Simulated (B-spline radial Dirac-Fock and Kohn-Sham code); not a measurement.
**X-ray scattering factor of Ds¹⁰⁰⁺**

System: darmstadtium as Ds¹⁰⁰⁺, configuration [He] 2s2 2p6 (predicted ground configuration).

Input of the calculation (task.json; shells as n, l, electrons):

```json
{"items": [{
  "Z": 110,
  "q": 100,
  "cfg": [[1, 0, 2], [2, 0, 2], [2, 1, 6]],
  "A": 282,
  "rrms": 6.0522,
  "do": ["scatter"],
  "s": [0.0, 0.08, 0.09, 0.12, 0.15, 0.18, 0.23, 0.28, 0.36, 0.44, 0.55, 0.69, 0.86, 1.08, 1.35, 1.68, 2.1, 2.62, 3.27, 4.09, 5.1, 6.37, 7.95],
  "pz": [0, 0.1, 0.2, 0.3, 0.4, 0.5, 0.6, 0.8, 1.0, 1.2, 1.4, 1.6, 1.8, 2.0, 2.5, 3.0, 4.0, 5.0, 7.0, 10.0, 15.0, 20.0, 30.0, 40.0, 60.0, 100.0],
  "hv_scatter": [1000, 5000, 8047.8, 17479.3, 30000, 100000, 500000, 1000000]
}]}
```

Launch: `python xray_run.py task.json out`

Model: relativistic Hartree-Fock (Dirac-Fock) wave functions, averaged over the configuration. Program: a radial finite-basis atomic code. f₀ is the Fourier transform of the spherical electron density, S the Waller-Hartree incoherent function, and s = sin θ/λ. The electron scattering factor follows from the Mott-Bethe formula f_e = 0.023934 Å⁻¹·(Z − f₀)/s².

```csv
s (Å⁻¹),f₀,S,f_e (Å)
0,10.000,0.000,–
0.08,9.999,0.001,373.972
0.09,9.999,0.001,295.484
0.12,9.998,0.002,166.211
0.15,9.997,0.003,106.376
0.18,9.996,0.005,73.873
0.23,9.993,0.008,45.247
0.28,9.990,0.012,30.531
0.36,9.984,0.020,18.471
0.44,9.976,0.030,12.366
0.55,9.962,0.046,7.915
0.69,9.941,0.072,5.030
0.86,9.909,0.112,3.239
1.08,9.856,0.176,2.055
1.35,9.777,0.272,1.316
1.68,9.658,0.416,0.851
2.1,9.473,0.636,0.546
2.62,9.197,0.959,0.351
3.27,8.791,1.424,0.227
4.09,8.203,2.073,0.146
5.1,7.411,2.911,0.094
6.37,6.391,3.938,0.061
7.95,5.206,5.074,0.040
```

f₀ starts at the number of electrons, 10. The sum of ⟨r²⟩ over the electrons is 0.01689 bohr². For an ion f_e diverges as s goes to zero, because of the net charge.
